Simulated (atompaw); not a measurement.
LDA (PW92) PAW (atompaw) dataset for Ag, scalar-relativistic all-electron reference.

silver (Ag), PAW, made with atompaw 4.2.0.5 (LDA (PW92), scalar-relativistic). Core [Ar] 3d10, reference 4s2 4p6 4d10 5s0 5p0 (charge +1). Waves: 4s (bound); 5s (bound, empty); 4p (bound); 5p (bound, empty); 4d (bound); 4d channel at 0.65 Ry. Local part: ultrasoft scheme with l = 3 at 0 Ry, radius 1.40 bohr. Core correction: smooth core density matched at 1.20 bohr. Augmentation charge: besselshape compensation charge, radius 1.30 bohr; PAW radius 1.70 bohr; waves and projectors: bloechl.

All-electron outer shells of the reference configuration (LDA (PW92), scalar-relativistic, ld1.x):

| shell | level (eV) | outermost node (bohr) | outermost maximum (bohr) |
| --- | --- | --- | --- |
| 3d | -367.06 | – | 0.27 |
| 4s | -103.37 | 0.44 | 0.82 |
| 4p | -66.99 | 0.44 | 0.87 |
| 4d | -15.92 | 0.43 | 1.04 |
| 5s | -11.62 | 1.11 | 2.34 |
| 5p | -6.41 | 1.24 | 3.00 |

(1) Estimate the cutoffs (Ry, on a coarse ladder) from which the occupation-weighted sum of valence levels, in a spherical-Bessel basis at the reference potential, stays within 10 and 1 mRy of its value at 400 Ry.

(2) What does a ghost test show?

(3) Is the overlap operator S = 1 + Σ q|β⟩⟨β| positive definite (Bessel basis up to 400 Ry)?

Results:

(1) 90 Ry and 110 Ry.

(2) No extra level below or beside the all-electron valence levels (s, p, d, f tested).

(3) Yes: its lowest eigenvalue is 0.36 (s channel).

Cost: the atompaw run behind this needed 1.5 s (wall time) on one thread (processor not recorded).
